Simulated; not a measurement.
Exchange energies: the exact (Fock) value of the Kohn-Sham orbitals and density-functional approximations, in hartree. Species: Hs2+ [Rn] 5f14 6d5 7s1; Cu [Ar] 3d10 4s1; Cs [Xe] 6s1; In2+ [Kr] 4d10 5s1; C2+ [He] 2s2. Method: non-relativistic Kohn-Sham, PBE, spin-polarised, spherical densities, point nucleus; computed with a radial shooting solver on a logarithmic mesh with Libxc functionals. Every spin shell is full or empty, so the densities are truly spherical. Functionals are evaluated on that one density, not self-consistently.

functional      Hs2+        Cu        Cs      In2+       C2+
exact       -561.004  -65.5486  -184.037  -153.367  -4.30517
LDA          -542.34   -61.865   -175.41   -145.85   -3.7527
B88          -561.20   -65.911   -184.06   -153.40   -4.2987
PBE          -559.08   -65.590   -183.24   -152.70   -4.2644
PW91         -561.11   -65.878   -184.01   -153.35   -4.2786
OPTX         -573.51   -66.279   -186.43   -155.24   -4.3055
WC           -557.86   -65.155   -182.50   -152.02   -4.1754
TPSS         -558.16   -65.855   -183.42   -152.94   -4.3270
Tao-Mo       -556.32   -65.476   -182.50   -152.13   -4.3340

Timing: 5 timed runs behind this needed 0.07 to 0.34 s of wall time each (median 0.19 s), on one thread (processor not recorded).
